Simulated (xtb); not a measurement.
xtb input:

```bash
xtb mol.xyz --gfn 1 --opt tight --chrg 1 --uhf 0
```
mol.xyz:
```
2

Zn    -0.00000000    -0.00000000    -0.04961585
H      0.00000000     0.00000000     1.48847542
```

Task: What final total energy does it print?

Result: -0.82221 Eh (GFN1-xTB).
